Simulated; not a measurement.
P4+, 11 electrons, occupied as [Ne] 3s1.

Method: Dirac Kohn-Sham, LDA (Slater exchange, Perdew-Wang correlation), spin-unpolarised, spherical densities, point nucleus; computed with a radial shooting solver on a logarithmic mesh with Libxc functionals.

Energy parts (hartree):
total: -336.70508
kinetic: 337.74110
electron-nucleus: -781.54083
Hartree: 127.54835
exchange-correlation: -20.45370

Orbitals (lengths in bohr, moments of r in powers of bohr; r(max) is where P^2 peaks):
[
 {"orbital": "1s1/2", "occ.": "2", "eigenvalue (hartree)": "-78.44080", "r(max)": "0.06784"},
 {"orbital": "2s1/2", "occ.": "2", "eigenvalue (hartree)": "-8.42425", "r(max)": "0.4192"},
 {"orbital": "2p1/2", "occ.": "2", "eigenvalue (hartree)": "-6.66733", "r(max)": "0.3510"},
 {"orbital": "2p3/2", "occ.": "4", "eigenvalue (hartree)": "-6.63317", "r(max)": "0.3527"},
 {"orbital": "3s1/2", "occ.": "1", "eigenvalue (hartree)": "-2.15616", "r(max)": "1.425"}
]

The highest occupied level is 3s1/2 at -58.672 eV. The density falls to 0.001 e/bohr^3 at r = 2.75 bohr. For comparison, the ionisation energy in NIST's Atomic Spectra Database is 65.025 eV (measured). In exact Kohn-Sham theory the highest level is minus the ionisation energy, but local and semilocal functionals leave it too shallow, through self-interaction and a potential that decays too fast; potentials with the right tail come closer. Summed over all electrons, <r^2> = 5.311 bohr^2, which gives a Langevin (diamagnetic) susceptibility term of -4.21 x 10^-6 cm^3/mol.

Beside tabulated values, note that spin-unpolarised runs miss the spin-polarisation part of the exchange energy of open shells.

The calculation behind this took 0.05 s of wall time on one thread (processor not recorded).
